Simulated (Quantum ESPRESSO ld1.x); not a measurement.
Pu III, 92 electrons, occupied as [Rn] 5f5 7p1 (not the ground configuration). Calculated with ld1.x of Quantum ESPRESSO 7.5: Dirac Kohn-Sham, BLYP, spin-unpolarised, spherical densities, point nucleus; open shells are shared between the two j in proportion to 2j + 1.

Normalised radial functions P(r) = r R(r) (large component), r in bohr:

```
   r/bohr * 6p3/2, o 5f7/2, + 7p1/2 (the largest magnitude, 0.923, reaches the edge; | marks zero, & curves that meet)
 0.003153                             &
   0.0037                             &
 0.004343                             o&
 0.005096                             o&
  0.00598                             o&
 0.007018                             o&
 0.008236                             o&
 0.009742                             o+*
  0.01143                             o+*
  0.01342                             o +*
  0.01574                             o +*
  0.01848                             o + *
  0.02168                             o + *
  0.02544                             o +  *
   0.0301                             o +  *
  0.03532                             o+   *
  0.04145                             o+  *
  0.04864                             +o *
  0.05708                            +|&
  0.06698                           +*| o
  0.07861                         * + |  o
  0.09299                       *  +  |   o
   0.1091                      *    + |     o
   0.1281                       *   + |       o
   0.1503                          *  +         o
   0.1763                             |*+         o
   0.2069                             |  + *       o
   0.2429                             |   +    *   o
   0.2873                             |  +     *  o
   0.3371                             +     * o
   0.3956                          + *|  o
   0.4643                     *  +o   |
   0.5448                *o     +     |
   0.6394           o    *        +   |
   0.7503      o             *        +
   0.8875  o                          |*  +
    1.042  o                          |       +  *
    1.222    o                        |        +          *
    1.434       o                     |       +                *
    1.683          o                  |  +                      *
    1.975               o           + |                      *
    2.318                  o +        |                 *
    2.742               +      o      |           *
    3.218            +           o    |      *
    3.776            +             o  |  *
    4.431              +             o|*
      5.2                 +          o|*
    6.103                      +      &
    7.161                         +   &
    8.471                           + &
    9.941                            +&
    11.67                             &
    13.69                             &
```

6p3/2: eigenvalue -38.072 eV, 4 radial nodes at r = 0.0606, 0.170, 0.389, 0.877 bohr, <r> = 1.79 bohr, 90 % of the charge inside 2.58 bohr. 5f7/2: eigenvalue -20.561 eV, 1 radial node at r = 0.422 bohr, <r> = 1.33 bohr, 90 % of the charge inside 2.13 bohr. 7p1/2: eigenvalue -12.827 eV, 5 radial nodes at r = 0.0504, 0.149, 0.345, 0.762, 1.86 bohr, <r> = 3.91 bohr, 90 % of the charge inside 5.57 bohr.

Timing: the calculation behind this took 0.89 s of wall time on one thread (processor not recorded).
